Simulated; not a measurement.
Program: an electronic-structure code.

Input:

```yaml
crystal:
  periodic: [false, false, false]
  atoms:
    - { symbol: O, position_ang: [-0.411753, 1.607058, -1.079675] }
    - { symbol: Si, position_ang: [0.590954, 0.624546, -0.130074] }
    - { symbol: O, position_ang: [1.649454, -0.336784, -1.040009] }
    - { symbol: Al, position_ang: [-0.811617, -0.834703, 1.292969] }
    - { symbol: H, position_ang: [-1.132112, 1.13713, -1.535221] }
    - { symbol: H, position_ang: [1.495581, 1.597645, 0.560786] }
    - { symbol: H, position_ang: [1.231677, -1.091553, -1.490632] }
    - { symbol: H, position_ang: [-1.777901, -1.873599, 0.523823] }
    - { symbol: H, position_ang: [-0.834291, -0.82975, 2.898032] }
magnetization:
  spin_polarized: true
  initial_magnetization: 1
basis:
  gaussian: { orbitals: def2-SVP }
hamiltonian:
  xc: pbe
  dispersion: d4
neb:
  order_check: false
  images: 5
  f_tol: 0.03
  max_iterations: 8
  final_atoms:
    - { symbol: O, position_ang: [-0.60915953, 1.05848086, -1.47483884] }
    - { symbol: Si, position_ang: [-0.57728663, 2.01178454, -0.01893496] }
    - { symbol: O, position_ang: [1.21991588, -0.54147783, -0.03036571] }
    - { symbol: Al, position_ang: [-0.55219816, -0.31449609, 1.05359712] }
    - { symbol: H, position_ang: [-1.01605903, 0.15835001, -1.33158899] }
    - { symbol: H, position_ang: [2.05270847, -0.18033363, 0.33202566] }
    - { symbol: H, position_ang: [1.03405554, -0.03877534, -0.86431211] }
    - { symbol: H, position_ang: [-1.41277642, -1.11629459, -0.09898384] }
    - { symbol: H, position_ang: [-0.13920811, -1.03724795, 2.43340068] }
  initial_path:
    images:
      - { positions_ang: [[-0.411753, 1.607058, -1.079675], [0.590954, 0.624546, -0.130074], [1.649454, -0.336784, -1.040009], [-0.811617, -0.834703, 1.292969], [-1.132112, 1.13713, -1.535221], [1.495581, 1.597645, 0.560786], [1.231677, -1.091553, -1.490632], [-1.777901, -1.873599, 0.523823], [-0.834291, -0.82975, 2.898032]] }
      - { positions_ang: [[-0.44148838, 1.60740393, -1.05260653], [0.53497803, 0.64544154, -0.0828489], [1.64332525, -0.24625168, -0.96787298], [-0.84534312, -0.84728439, 1.31497337], [-1.10145886, 1.17270869, -1.58818541], [1.55524407, 1.3659382, 0.37309319], [1.31000092, -0.9597308, -1.49967879], [-1.77864776, -1.92899602, 0.59742513], [-0.87661815, -0.80923945, 2.90569991]] }
      - { positions_ang: [[-0.47122375, 1.60774986, -1.02553806], [0.47900205, 0.66633708, -0.03562379], [1.6371965, -0.15571936, -0.89573696], [-0.87906923, -0.85986579, 1.33697774], [-1.07080572, 1.20828737, -1.64114982], [1.61490714, 1.13423139, 0.18540039], [1.38832484, -0.82790861, -1.50872558], [-1.77939453, -1.98439304, 0.67102727], [-0.9189453, -0.7887289, 2.91336783]] }
      - { positions_ang: [[-0.50095913, 1.60809579, -0.9984696], [0.42302608, 0.68723262, 0.01160131], [1.63106775, -0.06518705, -0.82360094], [-0.91279535, -0.87244718, 1.35898211], [-1.04015258, 1.24386606, -1.69411423], [1.67457021, 0.90252459, -0.00229242], [1.46664876, -0.69608641, -1.51777237], [-1.78014129, -2.03979006, 0.7446294], [-0.96127245, -0.76821835, 2.92103574]] }
      - { positions_ang: [[-0.53702593, 1.42489081, -1.15725934], [0.08958851, 1.12874993, 0.00142255], [1.49401713, -0.22395064, -0.5591892], [-0.79259629, -0.68646348, 1.25718711], [-1.0321214, 0.88202738, -1.57327248], [1.8006163, 0.54157185, 0.10914694], [1.32245102, -0.47698272, -1.29995228], [-1.65768633, -1.73195824, 0.46342499], [-0.68725101, -0.85789488, 2.75849072]] }
      - { positions_ang: [[-0.57309273, 1.24168584, -1.31604909], [-0.24384906, 1.57026724, -0.00875621], [1.3569665, -0.38271423, -0.29477746], [-0.67239722, -0.50047978, 1.15539211], [-1.02409021, 0.5201887, -1.45243074], [1.92666238, 0.18061911, 0.2205863], [1.17825328, -0.25787903, -1.0821322], [-1.53523138, -1.42412642, 0.18222058], [-0.41322956, -0.94757142, 2.5959457]] }
      - { positions_ang: [[-0.60915953, 1.05848086, -1.47483884], [-0.57728663, 2.01178454, -0.01893496], [1.21991588, -0.54147783, -0.03036571], [-0.55219816, -0.31449609, 1.05359712], [-1.01605903, 0.15835001, -1.33158899], [2.05270847, -0.18033363, 0.33202566], [1.03405554, -0.03877534, -0.86431211], [-1.41277642, -1.11629459, -0.09898384], [-0.13920811, -1.03724795, 2.43340068]] }
```

Command:

```bash
$ dft run input.yaml --threads 2 --pin off --max-ram 3072MiB --backend cpu --events-out ev --progress --plain --runs-dir out
```

What happens when this is run?

The input was rejected before any iteration.

```
Error: a molecule whose nuclei and cores have a total charge of 48 cannot have a net charge of 0 together with 1 unpaired electrons
```

Run time: the PBE-D4/def2-SVP path search behind this (9 atoms in its input) lasted 0.03 s of wall time on 2 threads of Arm Neoverse V1. The host was shared, and the program was a development build.
